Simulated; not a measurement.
Values are calculated unless marked as measured or tabulated.
Ionisation of Cm2+, [Rn] 5f8, to Cm3+, [Rn] 5f7, under several functionals. Non-relativistic Kohn-Sham, spin-polarised, spherical densities, point nucleus; open shells are filled with parallel spins first (spin-orbit coupling, left out, can overturn this in heavy ions); a radial shooting solver on a logarithmic mesh with Libxc functionals.

functional                                      E(Cm2+) (hartree)  Exc (hartree)  IE (eV)  -e(HOMO) (eV)  <r> HOMO (bohr)  IE error (eV)
TPSS                                                  -28396.2517      -466.2717   27.370         20.235            1.179         +7.270
revTPSS                                               -28394.3649      -464.3703   27.332         20.206            1.177         +7.232
r2SCAN                                                -28397.4598      -467.5441   26.691         19.611            1.180         +6.591
PBEsol                                                -28391.4153      -461.4087   27.788         20.617            1.175         +7.688
Wu-Cohen GGA                                          -28395.7805      -465.8088   27.795         20.621            1.175         +7.695
MS2 meta-GGA                                          -28395.3461      -465.3699   27.161         20.106            1.175         +7.061
exchange-only PBE                                     -28390.8587      -460.8329   26.098         19.015            1.184         +5.998
LDA (Slater exchange, VWN5 correlation)               -28386.3542      -456.3117   28.143         20.951            1.174         +8.043
LDA (Slater exchange, Perdew-Wang correlation)        -28386.3143      -456.2714   28.137         20.946            1.174         +8.037
SCAN                                                  -28398.5510      -468.6394   26.931         19.880            1.175         +6.831

NIST Atomic Spectra Database: 20.1 eV (semi-empirical). Closest: exchange-only PBE. The Delta-SCF values span 2.05 eV, the total energies 12.24 hartree. The highest occupied level is 5f. Relativity is left out here, which matters for elements this heavy. Open shells are spherical and high-spin; term and fine-structure splittings are not resolved.

Run times: 20 timed runs behind this needed 0.29 to 0.38 s of wall time each (median 0.34 s), on one thread (processor not recorded).
